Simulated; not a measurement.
Dynamic dipole polarisability and lines of the thorium ion Th22+, [Xe] 4f14. Calculated with a radial shooting solver on a logarithmic mesh with Libxc functionals: scalar-relativistic Kohn-Sham, exchange-only LDA, spin-polarised, spherical densities, finite nucleus; Fermi nuclear charge, rms radius of each element as measured or else 0.836 A^(1/3) + 0.57 fm. Time-dependent linear response with the Hartree and adiabatic exchange-only LDA kernel, continuum included through the Sternheimer equations, no spin-orbit coupling, so fine structure and intercombination lines are absent. Lines are the poles of the dipole polarisability below minus the highest occupied eigenvalue, found on a grid refined at the orbital gaps; the lowest seven at most are given, and weak or close lines can be missed. The first line takes the name of the lowest orbital gap if no other gap lies below it; otherwise a line is named after a gap within 0.6 % of it, if that gap stands alone.

photon energy (eV)  alpha (bohr^3)
0                           0.2804
51.835                      0.3198
114.04                      0.8474
176.24                     -0.2113
238.44                     -0.2439
300.64                      -1.315

Lines (eV, oscillator strength): 134.46 (9.221 nm, 5p-5d), f = 5.33; 229.83 (5.395 nm, 5p-6s), f = 1.14; 299.77 (4.136 nm, unassigned), f = 0.920; 327.35 (3.788 nm, 5p-6d), f = 0.136. Higher lines, where found, are left out when the end of the mesh affects them. Those listed give 87 % of the static polarisability (sum of f/w^2). Orbital energy gaps for comparison: 5p-5d 114.82 eV; 5p-6s 229.04 eV; 4f-5d 294.54 eV; 5p-6d 325.89 eV; 5p-7s 376.03 eV.

The run behind this took 17 s on one thread (processor not recorded).
